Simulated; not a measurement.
The neptunium ion Np87+, configuration [He] 2s2 2p2.

All-electron calculation, scalar-relativistic Kohn-Sham, PBE, spin-polarised, spherical densities, finite nucleus; open shells are filled with parallel spins first (spin-orbit coupling, left out, can overturn this in heavy ions); Fermi nuclear charge, rms radius 5.7436 fm. Program: a radial shooting solver on a logarithmic mesh with Libxc functionals.

Energy parts (Ry):
part                       energy
total                 -28981.5564
kinetic                37590.6185
electron-nucleus      -67270.5692
Hartree                  947.1286
exchange-correlation    -248.7343

Orbitals (lengths in bohr, moments of r in powers of bohr):
| orbital | occ. | eigenvalue (Ry) | <r^4> | <r^2> |
|---|---|---|---|---|
| 1s up | 1 | -9575.234 | 1.826e-07 | 0.0002527 |
| 1s down | 1 | -9571.593 | 1.823e-07 | 0.0002525 |
| 2s up | 1 | -2377.701 | 0.00002207 | 0.003574 |
| 2s down | 1 | -2370.719 | 0.00002219 | 0.003582 |
| 2p up | 2 | -2104.212 | 0.00001920 | 0.003134 |
| 2p down | 0 | -2096.491 | 0.00001935 | 0.003145 |

The highest occupied level is 2p up at -28629 eV. Summed over all electrons, <r^2> = 0.01393 bohr^2, which gives a Langevin (diamagnetic) susceptibility term of -0.011 x 10^-6 cm^3/mol. For comparison, the ionisation energy in NIST's Atomic Spectra Database is 31910 eV (theoretical). In exact Kohn-Sham theory the highest level is minus the ionisation energy; the functional's error, spin-orbit coupling or QED terms that a run lacks, the filling of open shells and the uncertainty of a tabulated value can all part the two. The electron density at the nucleus is 7.241e+06 e/bohr^3 (large components only). The spin density at the nucleus is -821 e/bohr^3 (1s -2284, 2s 1464). Spin moment in Bohr magnetons: 2.

The run behind this needed 0.06 s of wall time on one thread (processor not recorded).
